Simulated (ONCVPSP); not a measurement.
# Scattering properties, ONCV potential for polonium

- Element: Po
- Generator: ONCVPSP 4.0.1
- Type: optimised norm-conserving Vanderbilt (ONCV)
- Functional: PBE
- Relativity: scalar-relativistic
- Frozen core: [Xe] 4f14
- Valence charge: 16
- Reference configuration: 5d10 6s2 6p4
- Partial waves: 6s: rc 1.85 bohr, ncon 5, nbas 9, qcut 2.9 1/bohr, 2 projectors, debl 2.2 Ha; 6p: rc 2.50 bohr, ncon 4, nbas 8, qcut 3.5 1/bohr, 2 projectors, debl 0.9 Ha; 5d: rc 1.50 bohr, ncon 5, nbas 9, qcut 8.9 1/bohr, 2 projectors, debl 3.6 Ha
- Local potential: polynomial inside 1.40 bohr (lpopt 5, dvloc0 6 Ha)
- Core correction: none

The phase is arctan(r·R′/R) of the radial function R(r), unwrapped; energies in Ha, scanned from -3 to 5 Ha. A pole is an energy at which the radial function vanishes at the test radius. The pseudo phase is shifted by a multiple of π to meet the all-electron one at the reference energy, and phase errors are pseudo minus all-electron; the curves can meet again beyond the range given. Levels narrower than the energy grid can be missing from the lists of poles.

Task: For each channel, where are the poles, and over which energies does the pseudopotential scatter like the atom?

Result:

| channel | radius (bohr) | reference energy (Ha) | poles, all-electron | poles, pseudo | unbroken range about the reference energy with phases within 0.05 rad | phase error 1 Ha above the reference energy (rad) |
| --- | --- | --- | --- | --- | --- | --- |
| s | 1.88 | -0.62 | 1.85 | 1.85 | below 5.0 | -0.001 |
| p | 2.54 | -0.21 | 0.87 | 0.87, 3.12 | below 2.2 | -0.000 |
| d | 1.53 | -1.22 | -0.03 | -0.03 | the whole range | -0.000 |

Note: no bound ghost flagged; GHOST(+) flagged for s at 44.3 eV, p at 84.8 eV.

Phases in the d channel:

```
E (Ha)  all-electron  pseudo
 -2.98         0.885   0.885
 -2.76         0.759   0.759
 -2.54         0.573   0.573
 -2.32         0.292   0.292
 -2.10        -0.097  -0.097
 -1.88        -0.515  -0.515
 -1.66        -0.848  -0.848
 -1.44        -1.075  -1.075
 -1.22        -1.226  -1.226
 -1.00        -1.332  -1.332
 -0.78        -1.409  -1.409
 -0.56        -1.468  -1.468
 -0.34        -1.516  -1.516
 -0.12        -1.556  -1.556
  0.10        -1.591  -1.591
  0.32        -1.622  -1.622
  0.54        -1.651  -1.651
  0.76        -1.678  -1.678
  0.98        -1.704  -1.704
  1.20        -1.731  -1.731
  1.42        -1.759  -1.759
  1.64        -1.788  -1.788
  1.86        -1.819  -1.819
  2.08        -1.854  -1.854
  2.30        -1.894  -1.894
  2.52        -1.940  -1.940
  2.74        -1.996  -1.996
  2.96        -2.064  -2.064
  3.18        -2.151  -2.150
  3.40        -2.264  -2.263
  3.62        -2.414  -2.414
  3.84        -2.616  -2.616
  4.06        -2.878  -2.877
  4.28        -3.181  -3.181
  4.50        -3.481  -3.480
  4.72        -3.733  -3.732
  4.94        -3.925  -3.925
```

The phases are scanned on a grid, which can step over a narrow ghost, so a range of agreement may be shorter than given.

The ONCVPSP run behind this took 5.9 s (wall time) on one thread (processor not recorded).
